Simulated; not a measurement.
Input:

Input:
```yaml
crystal:
  periodic: [false, false, false]
  atoms:
    - {symbol: B, position_ang: [-0.00000000, -0.00000000, -0.58802649]}
    - {symbol: N, position_ang: [0.00000000, 0.00000000, 0.67320422]}
    - {symbol: H, position_ang: [-0.00000000, -0.00000000, -1.77229711]}
basis:
  gaussian:
    orbitals: aug-cc-pVDZ
total_charge: -1
magnetization: {spin_polarized: false}
correlation: {method: ccsd_t, electrons: outside_noble_gas}
output: {forces: true}
```

Q: What final total energy does it print?

A: -79.98918 Eh (CCSD(T)/aug-cc-pVDZ). The basis has 55 functions.
